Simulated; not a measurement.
Species: CH2S, SMILES `C=S` (charge 0, multiplicity 3).

Q: Give a relaxed geometry from B3LYP-D3(BJ)/def2-TZVP.

A: Several could match; the one computed here: the end point of this relaxation (other conformers can exist; outside a Z-matrix the atoms follow the SMILES, hydrogens last).
Z-matrix (Å, degrees):
```
C
H 1 1.0823
H 1 1.0823 2 119.71
S 1 1.6826 2 119.88 3 -171.65
```
